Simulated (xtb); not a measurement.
Cu, doublet (GFN-xTB shapes and energies of metal compounds can be far from the true ones).

The xtb input:
```
$ xtb mol.xyz --gfn 2 --uhf 1 --json

# file mol.xyz
1

Cu     0.00000000     0.00000000     0.00000000
```

Question: Give the total energy at the level GFN2-xTB run with xtb 6.7.1.

Answer: -3.7480 Eh
